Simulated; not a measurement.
Consider the formal hydrolysis of a C–N bond: `N[CH]([SiH3])[SnH3]` + H₂O → `O[CH]([SiH3])[SnH3]` + NH₃.

Computed with an electronic-structure code on PBE0-D4/def2-TZVP structures; ΔE is electronic, products minus reactants. CCSD(T)/CBS is the MP2 limit (def2-TZVPP, def2-QZVPP) plus CCSD(T) − MP2 in def2-TZVPP, frozen cores. This one scheme is used for every species. Functionals use def2-TZVPP. Elements past krypton have def2 core potentials. For Sn outer-core shells are correlated without core-valence functions, which leaves a few kJ/mol of doubt a bond. Each species was taken in one conformer, which may not be the lowest.

| level | ΔE (kJ/mol) | difference from CCSD(T)/CBS |
| --- | --- | --- |
| PBE-D4 | 18.1 | -5.5 |
| r2SCAN-D4 | 16.6 | -7.0 |
| ωB97M-V | 18.8 | -4.8 |
| B2PLYP | 17.3 | -6.3 |
| r2SCAN | 15.8 | -7.8 |
| HF/def2-TZVPP | 14.7 | -8.9 |
| MP2/def2-TZVPP | 27.1 | 3.5 |
| CCSD/def2-TZVPP | 21.7 | -1.9 |
| SCS-MP2/def2-QZVPP | 24.1 | 0.5 |
| CCSD/CBS(def2) | 23.0 | -0.6 |
| CCSD(T)/CBS | 23.6 | 0 |

Largest T1 diagnostic among the species: 0.013.

In def2-TZVPP, CCSD(T) changes the Hartree–Fock value by +7.6 kJ/mol (the triples alone add +0.5 kJ/mol) and MP2 changes it by +12.4 kJ/mol. From PBE to PBE0 (25 % exact exchange), in def2-TZVPP and without D4, ΔE moves by +3.2 kJ/mol. The D4 term adds +4.2 kJ/mol with B3LYP and +2.3 kJ/mol with PBE0; it sums over pairs of atoms, weighted by their polarisabilities, and B3LYP, whose exchange is more repulsive, gets the larger term.

CCSD(T)/CBS has its own doubt, a few kJ/mol and more with outer-core shells, so smaller differences from it don't rank the levels.

B3LYP here is the variant with VWN-RPA as its local correlation; programs differ in this.

Wall times of runs on species here (3 to 13 atoms): B97M-V/def2-TZVPP single point (3 runs), 0.55 to 9.5 s each; r2SCAN-D4/def2-TZVPP single point (4 runs), 0.45 to 6 s each; wB97M-V/def2-TZVPP single point (4 runs), 0.55 to 17 s each; CCSD(T)/def2-TZVPP single point (4 runs), 0.3 s to 5.4 min each. They ran on 2 to 4 threads of various AMD EPYC and Arm Neoverse processors (where recorded). Some hosts were shared with other jobs. The program was a development build.
